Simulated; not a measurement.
Total energies of Nb(OEt)4 (C8H20NbO4) from the program at PBE-D4/def2-TZVP, gas phase (1 Eh = 27.2114 eV = 2625.5 kJ/mol). The reference geometry is relaxed at r2SCAN-D4/def2-SVP.

```tsv
atom	x (Å)	y (Å)	z (Å)
Nb1	-0.221	0.430	-0.220
O2	-0.027	0.095	1.650
C3	-0.113	-0.904	2.630
C4	-1.549	-1.335	2.875
H5	0.503	-1.776	2.330
H6	0.328	-0.507	3.564
H7	-1.598	-2.102	3.664
H8	-2.162	-0.474	3.187
H9	-1.992	-1.754	1.957
O10	-1.327	-0.051	-1.702
C11	-1.799	-1.200	-2.351
C12	-2.533	-2.138	-1.406
H13	-2.475	-0.882	-3.167
H14	-0.946	-1.731	-2.821
H15	-2.923	-3.014	-1.949
H16	-1.857	-2.502	-0.614
H17	-3.380	-1.622	-0.926
O18	1.209	-0.724	-0.735
C19	2.598	-0.882	-0.826
C20	3.216	-1.190	0.528
H21	2.810	-1.703	-1.539
H22	3.052	0.035	-1.253
H23	4.308	-1.307	0.441
H24	3.006	-0.379	1.243
H25	2.799	-2.124	0.939
O26	-0.728	2.256	-0.095
C27	-0.337	3.600	-0.123
C28	0.631	3.894	-1.256
H29	-1.249	4.217	-0.235
H30	0.116	3.872	0.850
H31	0.905	4.961	-1.269
H32	1.556	3.304	-1.142
H33	0.179	3.638	-2.227
```

| state | geometry | energy (Eh) |
| --- | --- | --- |
| charge 0 doublet | reference | -674.47028 |
| charge 1 singlet | reference | -674.25351 |
| charge 1 singlet | relaxed at r2SCAN-D4/def2-SVP | -674.30374 |
| charge -1 singlet | reference | -674.47227 |
| free Nb atom (sextet) | – | -56.83927 |
| free O atom (triplet) | – | -75.00967 |
| free C atom (triplet) | – | -37.79597 |
| free H atom (doublet) | – | -0.49962 |

In the def2 sets Nb takes a core potential; there is no spin–orbit coupling. Single mean-field runs in def2-TZVP are fitted with def2-universal-jkfit.

Problem. Work out the vertical ionisation energy to the singlet.

Solution. E(charge 1 singlet) − E(charge 0 doublet) = -674.25351 − (-674.47028) = 0.21677 Eh = 5.90 eV. For comparison, −ε of the highest occupied level of the spin that leaves is 3.37 eV at this level, 2.53 eV less.

Problem. Work out the vertical electron affinity, to the singlet.

Solution. E(charge 0 doublet) − E(charge -1 singlet) = -674.47028 − (-674.47227) = 0.00199 Eh = 0.05 eV; so near zero that its sign isn't settled. The basis lacks diffuse functions, which makes affinities too small.

Problem. Give the fundamental gap IE − EA, the Mulliken electronegativity (IE + EA)/2 and the hardness (IE − EA)/2.

Solution. From the values in Eh: IE − EA = 0.21677 − 0.00199 = 0.21478 Eh = 5.84 eV; (IE + EA)/2 = 2.98 eV; (IE − EA)/2 = 2.92 eV.

Problem. How much does the charge 1 singlet relax, and what is the adiabatic ionisation energy?

Solution. Relaxation: -674.25351 − (-674.30374) = 0.05023 Eh = 1.37 eV. Adiabatic ionisation energy: 0.16654 Eh = 4.53 eV, without zero-point energy. 

Problem. What is the binding energy per atom against free atoms?

Solution. Atoms: 1 × (-56.83927) + 4 × (-75.00967) + 8 × (-37.79597) + 20 × (-0.49962) = -669.23811 Eh. Binding: -669.23811 − (-674.47028) = 5.23217 Eh = 142.37 eV, or 4.31 eV for each of 33 atoms (no zero-point energy, no counterpoise term).

At PBE-D4/def2-TZVP the highest occupied level of the charge -1 singlet lies above zero (up to 1.94 eV). Energy differences disagree on whether the electron is bound (positive means bound): 0.05 eV (vertical, to the charge 0 doublet, at PBE-D4/def2-TZVP), but -0.05 eV at PBE0-D4/def2-TZVP.

Run times: 4 timed runs behind this (PBE-D4/def2-TZVP single point; inputs of 33 atoms) needed 4.9 to 11 s of wall time each, on one NVIDIA H100 GPU, with 2 threads of AMD EPYC 7R13. Launch command: `dft run in.yaml --threads 2 --pin off --events-out ev --progress --plain --max-ram 32768MiB --backend cuda --devices 0, --max-vram 18GiB`. The hosts and some GPUs were shared with other jobs. The program was a development build.
